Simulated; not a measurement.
Program: an electronic-structure code.

Input:

```yaml
crystal:
  periodic: [false, false, false]
  atoms:
    - { symbol: Zn, position_ang: [-1.0e-06, 0.0, -0.026601] }
    - { symbol: C, position_ang: [0.0, 0.0, 1.956056] }
    - { symbol: H, position_ang: [-0.974684, -0.301503, 2.346557] }
    - { symbol: H, position_ang: [0.748452, -0.69335, 2.346556] }
    - { symbol: H, position_ang: [0.226233, 0.994853, 2.346557] }
    - { symbol: Cl, position_ang: [1.0e-06, 0.0, -2.177625] }
basis:
  gaussian: { orbitals: def2-SVP }
hamiltonian:
  xc: hf
md:
  timestep: -0.5
  n_steps: 25
  ensemble: nve_milne
  temperature: 300.0
  initial_velocities: maxwell_boltzmann
  seed: 790498
```

Command:

```bash
$ dft run input.yaml --threads 1 --pin off --max-ram 2048MiB --backend cpu --events-out ev --progress --plain --runs-dir out
```

Problem. What happens when this is run?

Solution. The input was rejected before any iteration.

```
Error: invalid value for `md.timestep`: must be finite and > 0; got -0.5 fs
```

Time and hardware: the run behind this (6 atoms in its input) lasted 0.02 s of wall time on one thread of Arm Neoverse V2. The host was shared, and the program was a development build.
